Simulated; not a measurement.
Vertical singlet–triplet gap (eV) of eight boron compounds: PBE beside PBE0, computed with an electronic-structure code for isolated molecules in the bases named; differences from unrounded values. The eight are the first of their class met in an unordered collection, after screening for sound electronic states; none was chosen by its value. Functionals give these values as differences of separate SCF runs (ΔSCF), EOM-CCSD as a root; each molecule has one DFT geometry for both levels.

| molecule | basis | PBE0 | PBE | difference |
|---|---|---|---|---|
| 2-hydroxy-1,3,2-dioxaborolane (C₂H₅BO₃), SMILES C1OB(OC1)O | def2-TZVPD | 6.70 | 6.04 | -0.67 |
| C₃H₅BF₂, SMILES C=C(F)B(C)F | def2-TZVPD | 3.51 | 3.60 | 0.09 |
| C₄H₁₀BN, SMILES CC1CB(N)C1 | def2-SVPD | 6.28 | 5.93 | -0.35 |
| C₂H₂BF₂N, SMILES C1B([C@H](F)N=1)F | def2-TZVPD | 3.17 | 3.16 | -0.01 |
| C2H5BN2, SMILES C1B(N)C=N1 | def2-TZVPD | 3.04 | 3.00 | -0.03 |
| C₄H₇BO, SMILES C#CCB(C)O | def2-SVPD | 5.54 | 5.63 | 0.08 |
| C2H4BFO2, SMILES C1OB(F)[C@@H]1O | def2-TZVPD | 5.58 | 5.13 | -0.45 |
| C3H6BFO, SMILES C1CB(CF)O1 | def2-SVPD | 6.00 | 5.63 | -0.37 |

PBE lies below PBE0 in 6 and above it in 2 of the eight; the mean signed difference is -0.21 and the largest -0.67 eV.
